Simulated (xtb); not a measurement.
Someone meant to run GFN2-xTB (xtb) on FNa, singlet, geometry from GFN2-xTB (such geometries of metal compounds can be far from the true shape), atoms displaced at random by about 0.06 Å a coordinate.

xtb was given this input:
```
$ xtb mol.xyz --gfn 2 --chrg 0 --uhf 0 --opt --cycles 2 --json

# file mol.xyz
2

Na     0.09322686     0.00986557    -0.76072289
F     -0.00436217     0.07060363     0.94614135
```

Output, abridged:

```
         8                          0.0945192               2.5720
      -------------------------------------------------------------
                  HL-Gap            0.0774201 Eh            2.1067 eV
             Fermi-level           -0.3164281 Eh           -8.6104 eV

     #   Z          covCN         q      C6AA      α(0)
     1  11 Na       0.598     0.706   154.326    45.183
     2   9 F        0.598    -0.706    18.115     5.020

 Mol. C6AA /au·bohr⁶  :        229.051911
 Mol. C8AA /au·bohr⁸  :      23062.239530
 Mol. α(0) /au        :         50.202496

Wiberg/Mayer (AO) data.
largest (>0.10) Wiberg bond orders for each atom

 ---------------------------------------------------------------------------
     #   Z sym  total        # sym  WBO       # sym  WBO       # sym  WBO
 ---------------------------------------------------------------------------
     1  11 Na   0.550 --     2 F    0.550
     2   9 F    0.550 --     1 Na   0.550
 ---------------------------------------------------------------------------

Topologies differ in total number of bonds
Writing topology from bond orders to xtbtopo.mol

molecular dipole:
                 x           y           z       tot (Debye)
 q only:        0.133      -0.083      -2.325
   full:        0.163      -0.101      -2.848       7.256
molecular quadrupole (traceless):
                xx          xy          yy          xz          yz          zz
 q only:        0.436       0.005       0.384      -0.258      -0.287      -0.819
  q+dip:       -0.170       0.001      -0.239      -0.437      -0.276       0.409
   full:        0.403       0.005       0.338      -0.338      -0.337      -0.741

optimized geometry written to: xtbopt.xyz

           -------------------------------------------------
          | TOTAL ENERGY               -5.003084607529 Eh   |
          | GRADIENT NORM               0.000964881647 Eh/α |
          | HOMO-LUMO GAP               2.106708659969 eV   |
           -------------------------------------------------

normal termination of xtb
```

Why isn't this the intended calculation, and what should change?

--cycles 2 stops the optimiser early. The run doesn't converge: `*** FAILED TO CONVERGE GEOMETRY OPTIMIZATION IN 2 ITERATIONS ***`. Mend: leave the default.
```diff
-$ xtb mol.xyz --gfn 2 --chrg 0 --uhf 0 --opt --cycles 2 --json
+$ xtb mol.xyz --gfn 2 --chrg 0 --uhf 0 --opt --json
```
The mended run converges to -5.00309 Eh.
